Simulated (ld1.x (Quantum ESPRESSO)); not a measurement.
**Pseudopotential generation for Al (Z = 13): PAW, LDA (PZ), scalar-relativistic.**

```
Element                 : aluminium (Al)
Generator               : ld1.x (Quantum ESPRESSO) 7.5
Type                    : PAW
Functional              : LDA (PZ)
Relativity              : scalar-relativistic
Frozen core             : [Ne]
Valence charge          : 3
Reference configuration : 3s1.75 3p1.25
Partial waves           : 3s (bound): rcut 1.50, rcutus 1.90 bohr; 3s channel at -0.2 Ry: rcut 1.50, rcutus 1.90 bohr; 3p (bound): rcut 3.05, rcutus 3.20 bohr; 3p channel at 0.45 Ry: rcut 3.05, rcutus 3.20 bohr; 3d channel at 0.2 Ry: rcut 2.25, rcutus 2.40 bohr; 3d channel at 1.3 Ry: rcut 2.25, rcutus 2.40 bohr
Local potential         : all-electron potential smoothed inside 3.00 bohr (lloc = -2)
Core correction         : Bessel-smoothed model core inside 2.00 bohr
Augmentation charge     : BESSEL, radius 1.40 bohr
```

All-electron outer shells of the reference configuration (LDA (PZ), scalar-relativistic, ld1.x):

| shell | level (eV) | outermost node (bohr) | outermost maximum (bohr) |
| --- | --- | --- | --- |
| 2s | -107.96 | 0.17 | 0.50 |
| 2p | -70.17 | – | 0.43 |
| 3s | -8.06 | 0.80 | 2.06 |
| 3p | -2.96 | 0.82 | 2.61 |

Q: Does the generator finish with these settings?

A: No. ld1.x (Quantum ESPRESSO) 7.5 stopped with "new_paw_hamiltonian: negative rho": the spherical valence density built from the smooth waves and the augmentation charge turned negative at some radius.

The run behind this lasted 0.11 s of wall time on one thread (processor not recorded).
